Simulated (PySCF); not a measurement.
Species: Ag(PMe3)(CN), C₄H₉AgNP (singlet state).
Bonds: Ag1–P2, Ag1–C15, P2–C3, P2–C4, P2–C5, C15–N16. Hydrogens: H6, H7, H8 on C3; H9, H10, H11 on C4; H12, H13, H14 on C5.

Computed by this run: PBE0-D3(BJ)/def2-SVP geometry optimisation, gas phase, def2 core potentials past Kr (PySCF); density fitting, grid level 1; the optimiser is geomeTRIC in internal coordinates, started from a GFN2-xTB structure with every atom displaced at random (about 0.03 Å).

Step 0: E = -19055.3103 eV
```
atom  x, y, z in Å  |  force x, y, z in eV/Å
Ag1     0.0619   -0.0706   -2.3554   -0.232   0.076   0.169
P2     -0.0224   -0.0147    0.0625    0.544   0.403  -0.117
C3     -1.0208    1.3129    0.8783    5.937   1.154   1.217
C4     -0.5737   -1.4842    0.8899   -4.814   0.835   1.639
C5      1.6104    0.1410    0.8683   -0.885   1.521   1.548
H6     -0.9098    1.2247    1.9799   -0.186  -0.103  -0.311
H7     -1.9745    1.2605    0.5938   -4.468  -0.031  -1.387
H8     -0.5168    2.3085    0.5990   -0.968  -1.180   0.176
H9     -1.7152   -1.6240    0.6572    1.832   0.054  -0.025
H10    -0.1043   -2.3715    0.6286    1.320  -1.987  -0.723
H11    -0.6493   -1.3873    2.0106    0.660   0.095  -0.714
H12     2.2790   -0.6646    0.6232    0.497  -0.542  -0.370
H13     2.0073    1.1236    0.5637    0.390  -0.218   0.066
H14     1.4463    0.1649    2.0041    0.277  -0.065  -1.325
C15     0.0120   -0.0229   -4.4027    0.070  -0.285   4.005
N16     0.0356    0.0698   -5.5347    0.028   0.274  -3.847
```

Step 1: E = -19056.0135 eV
```
atom  x, y, z in Å  |  force x, y, z in eV/Å
Ag1     0.0458   -0.0640   -2.2915   -0.158   0.043   0.126
P2     -0.0137   -0.0248    0.0965    0.326   0.078  -0.137
C3     -0.9825    1.3194    0.8769    0.377  -0.130   0.049
C4     -0.6730   -1.5212    0.8932   -0.648  -0.191   0.318
C5      1.6392    0.1968    0.8715   -0.275   0.057   0.139
H6     -0.9042    1.2360    1.9715   -0.174  -0.049   0.031
H7     -2.0277    1.2824    0.5488   -0.064   0.061   0.011
H8     -0.5273    2.2751    0.5896   -0.117   0.127  -0.149
H9     -1.7366   -1.6519    0.6247    0.143   0.072  -0.230
H10    -0.1512   -2.4392    0.5906    0.153   0.092  -0.024
H11    -0.6780   -1.4275    1.9917    0.292  -0.009   0.001
H12     2.3084   -0.6273    0.5925    0.036   0.011  -0.075
H13     2.0801    1.1556    0.5594   -0.001  -0.092  -0.136
H14     1.5274    0.2188    1.9653    0.043  -0.065   0.084
C15     0.0166   -0.0227   -4.3270    0.102   0.018   0.167
N16     0.0422    0.0606   -5.4872   -0.034  -0.022  -0.179
```

Step 2: E = -19056.0494 eV
```
atom  x, y, z in Å  |  force x, y, z in eV/Å
Ag1     0.0309   -0.0514   -2.2696   -0.103   0.030   0.036
P2     -0.0119   -0.0189    0.1061    0.134   0.039  -0.027
C3     -0.9823    1.3276    0.8754    0.057  -0.030  -0.014
C4     -0.6811   -1.5196    0.8974   -0.085  -0.084   0.111
C5      1.6359    0.1838    0.8787   -0.094  -0.021   0.065
H6     -0.9355    1.2506    1.9727   -0.070  -0.011   0.007
H7     -2.0295    1.2864    0.5376    0.074   0.007   0.029
H8     -0.5508    2.2921    0.5742   -0.047   0.042  -0.057
H9     -1.7309   -1.6477    0.6009   -0.040  -0.013  -0.080
H10    -0.1254   -2.4131    0.5741    0.012   0.077   0.007
H11    -0.6445   -1.4359    1.9951    0.069  -0.022  -0.007
H12     2.2944   -0.6433    0.5771    0.003   0.024  -0.022
H13     2.0828    1.1311    0.5457    0.024  -0.015  -0.052
H14     1.5484    0.1986    1.9760    0.020  -0.024   0.019
C15     0.0189   -0.0217   -4.3058    0.078   0.036  -0.121
N16     0.0461    0.0475   -5.4693   -0.031  -0.037   0.108
```

Q: Estimate the geometry and energy of step 3. (The exact step hangs on the optimiser's Hessian estimate; all steps are aligned on step 2, rigid shifts and turns removed.)

A: E = -19056.0561 eV, largest force 0.077 eV/Å
```
atom  x, y, z in Å  |  force x, y, z in eV/Å
Ag1     0.0165   -0.0364   -2.2563   -0.051   0.013  -0.015
P2     -0.0090   -0.0123    0.1146    0.016  -0.007   0.037
C3     -0.9826    1.3352    0.8743   -0.037   0.018  -0.020
C4     -0.6849   -1.5191    0.8990    0.031   0.011  -0.036
C5      1.6382    0.1763    0.8849   -0.003  -0.016  -0.002
H6     -0.9579    1.2666    1.9729   -0.005   0.007  -0.001
H7     -2.0264    1.2832    0.5283    0.049  -0.014   0.012
H8     -0.5688    2.3049    0.5616   -0.003  -0.002  -0.004
H9     -1.7313   -1.6523    0.5872    0.019  -0.013   0.015
H10    -0.1108   -2.3947    0.5618   -0.020   0.007   0.003
H11    -0.6316   -1.4491    1.9962   -0.026  -0.009   0.008
H12     2.2885   -0.6519    0.5681   -0.001   0.001   0.000
H13     2.0929    1.1168    0.5421    0.006   0.000   0.001
H14     1.5666    0.1844    1.9835    0.000   0.000   0.001
C15     0.0198   -0.0190   -4.2940    0.045   0.031  -0.054
N16     0.0465    0.0335   -5.4579   -0.020  -0.028   0.054
```

The energy changes by -0.0066 eV. The first-order estimate −F·Δx gives -0.0126 eV and the mean of the old and new forces, exact on a quadratic surface, -0.0071 eV. The step makes an angle of 64° with the force vector and moves no atom by more than 0.027 Å.

What follows is the cost of the whole optimisation. Time: 1.8 min of wall time; peak memory 0.68 GiB. Hardware: one thread of an Arm Neoverse V1 (shared host).
